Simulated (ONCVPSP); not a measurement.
How hard is this Cf (Z = 98) ONCV potential?

Cf (Z = 98), optimised norm-conserving Vanderbilt (ONCV), made with ONCVPSP 4.0.1 (LDA (Perdew-Wang 92), scalar-relativistic). Core [Xe] 4f14 5d10, reference 5f10 6s2 6p6 (charge +2). Waves: 6s: rc 1.35 bohr, ncon 3, nbas 6, qcut 5.1 1/bohr, 2 projectors, debl 1 Ha; 6p: rc 1.65 bohr, ncon 4, nbas 7, qcut 5.8 1/bohr, 3 projectors, debl 0.4 Ha; d scattering state at 0.41 Ha: rc 1.40 bohr, ncon 3, nbas 7, qcut 6.4 1/bohr, 2 projectors, debl 2.2 Ha; 5f: rc 1.40 bohr, ncon 4, nbas 9, qcut 14.8 1/bohr, 2 projectors, debl 0.8 Ha. Local part: polynomial inside 0.90 bohr (lpopt 5, dvloc0 6 Ha). Core correction: Teter function, fcfact 2.5, rcfact 1.3.

In the s channel the program set the typed energies aside and used -2.611, 0.250 Ha. In the p channel the program set the typed energies aside and used -1.424, 0.250, 0.650 Ha.

For each optimised wave give the share of its norm inside rc, the residual kinetic energy above qcut (Ha) and the cutoffs (Ha) for errors of 10, 1, 0.1 and 0.01 mHa per electron.

```
         wave  norm inside rc  residual KE  10 mHa  1 mHa  0.1 mHa     0.01 mHa
           6s           0.584      1.2e-02    13.8   46.0     79.0  not reached
s projector 2           0.035      3.3e-03    10.8   18.5     46.9         98.7
           6p           0.548      1.1e-03    12.7   17.4     47.0         56.6
p projector 2           0.048      3.1e-04     8.8   14.7     23.5         59.4
p projector 3           0.056      4.9e-04    10.4   15.6     27.8         52.4
d projector 1           0.053      1.4e-03     4.9   29.8    120.2  not reached
d projector 2           0.058      1.7e-02    24.1  112.4    176.2  not reached
           5f           0.731      5.9e-09    58.0   70.2     80.2         88.9
f projector 2           0.046      4.6e-10    43.8   58.8     71.3         81.5
```

The occupied waves need 70 Ha and 80 Ha for 1 and 0.1 mHa. Note: ghosts flagged at negative energy: s at -392.8 eV, d at -109.4 eV, p at -19.1 eV (a further GHOST(-) flag falls on a real empty level of the atom); GHOST(+) flagged for d at 116.0 eV. A true bound ghost makes a file unfit for plane-wave use.

Run time: the ONCVPSP run behind this needed 5.8 s of wall time on one thread (processor not recorded).
